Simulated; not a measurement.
Computed with an electronic-structure code on PBE0-D4/def2-TZVP structures; ΔE is electronic, products minus reactants. CBS: MP2 limit from def2 TZ/QZ plus the TZ coupled-cluster correction, frozen cores. This one scheme is used for every species. Functionals use def2-TZVPP. B3LYP here is the variant with VWN-RPA as its local correlation; programs differ in this. Scalar relativity is left out up to krypton. Each species was taken in one conformer, which may not be the lowest.

`[CH3][Zn][CH](F)S` + H₂ → `[CH3][Zn][CH2]S` + H–F  (hydrogenolysis of a C–F bond)

```
             level  ΔE (kJ/mol)  difference from CCSD(T)/CBS
            PBE-D4        -91.7                         21.5
         r2SCAN-D4        -93.8                         19.4
           PBE0-D4       -104.6                          8.6
          B3LYP-D4        -95.7                         17.5
           ωB97X-V        -97.7                         15.5
           ωB97M-V       -100.5                         12.7
            B2PLYP       -104.4                          8.8
               PBE        -92.8                         20.4
            r2SCAN        -94.1                         19.1
              PBE0       -105.6                          7.6
             B3LYP        -97.6                         15.6
     HF/def2-TZVPP       -114.6                         -1.4
    MP2/def2-TZVPP       -119.4                         -6.2
SCS-MP2/def2-TZVPP       -114.2                         -1.0
   CCSD/def2-TZVPP       -115.4                         -2.2
CCSD(T)/def2-TZVPP       -111.8                          1.4
     HF/def2-QZVPP       -114.8                         -1.6
    MP2/def2-QZVPP       -120.3                         -7.1
SCS-MP2/def2-QZVPP       -115.5                         -2.3
      HF/CBS(def2)       -114.9                         -1.7
     MP2/CBS(def2)       -120.8                         -7.6
    CCSD/CBS(def2)       -116.8                         -3.6
       CCSD(T)/CBS       -113.2                            0
```

Largest T1 diagnostic among the species: 0.014.

From PBE to PBE0 (25 % exact exchange), in def2-TZVPP and without D4, ΔE moves by −12.8 kJ/mol.

Wall-clock times of runs on species here (2 to 10 atoms): CCSD(T)/def2-TZVPP single point (2 runs), 0.1 to 0.25 s each on 2 threads; CCSD(T)/def2-QZVPP single point (2 runs), 0.15 to 0.75 s each on 2 threads; PBE-D4/def2-TZVPP single point (4 runs), 0.1 to 2.8 s each on 2 to 4 threads; B3LYP-D4/def2-TZVPP single point (4 runs), 0.1 to 7.5 s each on 2 to 4 threads; wB97X-V/def2-TZVPP single point (4 runs), 0.15 to 8.5 s each on 2 to 4 threads; PBE0-D4/def2-TZVP relaxation (4 runs), 0.15 to 51 s each on 2 to 4 threads. They ran on AMD EPYC 7B13 or Intel Xeon Platinum 8488C (where recorded). Some hosts were shared with other jobs. The program was a development build.
